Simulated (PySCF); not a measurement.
B3LYP has the VWN-RPA correlation part, as in Gaussian. Delta-SCF ions had no search for a lower state. Excitations are Tamm–Dancoff values on a coarser integration grid. The basis has no diffuse functions, so Rydberg states are missing or too high.

## perfluorooctasilacubane Si8F8 `F[Si]12[Si]3(F)[Si]4(F)[Si]1(F)[Si]1(F)[Si]2(F)[Si]3(F)[Si]41F` (charge 0, multiplicity 1)

All values below come from B3LYP-D3(BJ)/def2-SVP // PBE-D3(BJ)/def2-SVP run with PySCF 2.14.0.

The HOMO is -6.84 eV, the dipole moment is 0.02 D and the LUMO comes out as -3.48 eV. The HOMO–LUMO gap is 3.36 eV and the S1 excitation (TDA) comes out as 2.48 eV. The S1 oscillator strength is 0.000, the T1 excitation (TDA) is 2.22 eV and the S1–T1 gap (TDA) is 0.26 eV. The vertical ionisation energy (Delta-SCF) is 8.46 eV, the adiabatic ionisation energy (no zero-point term) comes out as 8.13 eV and the hole reorganisation energy (four-point) comes out as 0.653 eV. The vertical electron affinity (Delta-SCF) comes out as 1.87 eV and the adiabatic electron affinity (no zero-point term) is 2.91 eV. The electron reorganisation energy (four-point) comes out as 1.729 eV and the total energy is -84733.70 eV. The cost is about 19 core-minutes (a rough figure).

Bond lengths (Å): F1–Si2 1.638, Si2–Si3 2.339, Si2–Si7 2.339, Si2–Si11 2.339, Si3–F4 1.645, Si3–Si5 2.311, Si3–Si13 2.502, Si5–F6 1.646, Si5–Si7 2.501, Si5–Si15 2.340, Si7–F8 1.645, Si7–Si9 2.312, Si9–F10 1.646, Si9–Si11 2.502, Si9–Si15 2.339, Si11–F12 1.645, Si11–Si13 2.310, Si13–F14 1.645, Si13–Si15 2.338, Si15–F16 1.638. Angles (°): F1–Si2–Si3 129.2, F1–Si2–Si7 129.1, F1–Si2–Si11 129.2, Si3–Si2–Si7 84.4, Si3–Si2–Si11 84.3, Si7–Si2–Si11 84.4, Si2–Si3–F4 124.7, Si2–Si3–Si5 99.7, Si2–Si3–Si13 94.5, F4–Si3–Si5 132.9, F4–Si3–Si13 107.6, Si5–Si3–Si13 81.0, Si3–Si5–F6 132.4, Si3–Si5–Si7 81.4, Si3–Si5–Si15 100.1, F6–Si5–Si7 108.0, F6–Si5–Si15 124.4, Si7–Si5–Si15 94.9, Si2–Si7–Si5 94.5, Si2–Si7–F8 124.4, Si2–Si7–Si9 99.7, Si5–Si7–F8 108.1, Si5–Si7–Si9 81.0, F8–Si7–Si9 133.0, Si7–Si9–F10 132.4, Si7–Si9–Si11 81.4, Si7–Si9–Si15 100.2, F10–Si9–Si11 107.6, F10–Si9–Si15 124.5, Si11–Si9–Si15 94.9, Si2–Si11–Si9 94.4, Si2–Si11–F12 124.7, Si2–Si11–Si13 99.8, Si9–Si11–F12 107.8, Si9–Si11–Si13 81.0, F12–Si11–Si13 132.8, Si3–Si13–Si11 81.4, Si3–Si13–F14 107.9, Si3–Si13–Si15 94.9, Si11–Si13–F14 132.3, Si11–Si13–Si15 100.2, F14–Si13–Si15 124.4, Si5–Si15–Si9 83.9, Si5–Si15–Si13 84.0, Si5–Si15–F16 129.4, Si9–Si15–Si13 83.9, Si9–Si15–F16 129.6, Si13–Si15–F16 129.4.
Charge 0, spin multiplicity 1.
